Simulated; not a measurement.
Ideal-gas functions of ClFH₃InOSi, SMILES `[F][In]([Cl])[O][SiH3]` at 298.15 K and 1 bar, from a frequency run at PBE0-D4/def2-TZVP.

Molar mass 216.38 g/mol, point group Cs (symmetry number 1), electronic degeneracy 1, moments of inertia 132.37, 525.674, 652.163 u Å². Harmonic wavenumbers (cm⁻¹, unscaled): 40, 48, 51, 102, 129, 148, 382, 473, 607, 722, 724, 952, 956, 978, 995, 2210, 2212, 2232.

Use S(trans) = R[1.5 ln M + 2.5 ln T − 1.1517]; rotational temperatures θ = 24.2544 K / I; S(rot) = R[ln(√π/σ · √(T³/θAθBθC)) + 1.5]; for each mode x = 1.438777 ν̃/T, S = R[x/(eˣ − 1) − ln(1 − e⁻ˣ)] and H = RT x/(eˣ − 1); 1 cm⁻¹ = 0.0119627 kJ/mol; R = 8.31446 J/(mol·K).

**Question.** By hand: the entropy, in J/(mol·K).

**Answer.** Translation 175.9. Rotation: θ = 0.1832, 0.0461, 0.0372 K, giving 121.8. Vibration, mode by mode: 22.00, 20.49, 19.99, 14.29, 12.39, 11.29, 4.31, 3.05, 1.83, 1.18, 1.17, 0.47, 0.47, 0.43, 0.40, 0.00, 0.00, 0.00, in all 113.8. Electronic 0.0. Sum 411.5 J/(mol·K).

**Question.** By hand: H − E and G − E in kJ/mol, counted from the electronic energy.

**Answer.** Zero-point energy ½ × 13961 × 0.0119627 = 83.5; thermal vibration 14.9; translation, rotation and pV give 4 RT = 9.9. H − E = 108.3 kJ/mol, and G − E = 108.3 − 298.15 × 411.5/1000 = -14.4 kJ/mol.

Vibration gives 28 % of the entropy, 100.5 J/(mol·K) of it from the modes under 150 cm⁻¹: soft modes count most, and the harmonic formula is weakest for them. The sum counts one conformer and one mirror image; others add a mixing term.

Wall times of runs on this molecule (8 atoms): PBE0-D4/def2-TZVP relaxation, 54 s; PBE0-D4/def2-TZVP vibrational analysis, 2.3 min. They ran on 4 threads (processor not recorded). The program was a development build.
